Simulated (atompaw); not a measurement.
## uranium (U): PAW (atompaw) pseudisation with PBE, scalar-relativistic reference atom.

- Element: uranium
- Generator: atompaw 4.2.0.5
- Type: PAW
- Functional: PBE
- Relativity: scalar-relativistic
- Frozen core: [Xe] 4f14 5d10
- Valence charge: 14
- Reference configuration: 5f2 6s2 6p6 6d2 7s2 7p0
- Partial waves: 6s (bound): rc 2.65 bohr; 7s (bound): rc 3.00 bohr; 6p (bound): rc 3.00 bohr; 7p (bound, empty): rc 2.65 bohr; 6d (bound): rc 3.00 bohr; 6d channel at 0.8 Ry: rc 3.00 bohr; 5f (bound): rc 3.00 bohr; 5f channel at 4.45 Ry: rc 3.00 bohr
- Local potential: bessel scheme, radius 2.80 bohr
- Core correction: smooth core density matched at 2.65 bohr
- Augmentation charge: sinc compensation charge, radius 2.90 bohr; PAW radius 3.00 bohr; waves and projectors: custom rrkj gramschmidtortho

All-electron outer shells of the reference configuration (PBE, scalar-relativistic, ld1.x):

| shell | level (eV) | outermost node (bohr) | outermost maximum (bohr) |
| --- | --- | --- | --- |
| 5p | -211.75 | 0.41 | 0.71 |
| 5d | -103.25 | 0.43 | 0.79 |
| 6s | -50.63 | 0.78 | 1.34 |
| 6p | -25.30 | 0.88 | 1.59 |
| 5f | -6.34 | 0.44 | 1.04 |
| 7s | -4.59 | 1.73 | 3.37 |
| 6d | -3.10 | 1.07 | 2.29 |
| 7p | -1.22 | 2.17 | 4.79 |

Task: Estimate the cutoffs (Ry, on a coarse ladder) from which the occupation-weighted sum of valence levels, in a spherical-Bessel basis at the reference potential, stays within 10 and 1 mRy of its value at 400 Ry.

Result: 15 Ry and 18 Ry.

Task: What does a ghost test show?

Result: No extra level below or beside the all-electron valence levels (s, p, d, f tested).

Task: Is the overlap operator S = 1 + Σ q|β⟩⟨β| positive definite (Bessel basis up to 400 Ry)?

Result: Yes: its lowest eigenvalue is 0.04 (p channel).

Task: Which valence shell sets the plane-wave cutoff?

Result: 5f: its level needs 15 Ry to come within 1 mRy, against 10 Ry for 6p.

The atompaw run behind this took 14 s of wall time on one thread (processor not recorded).
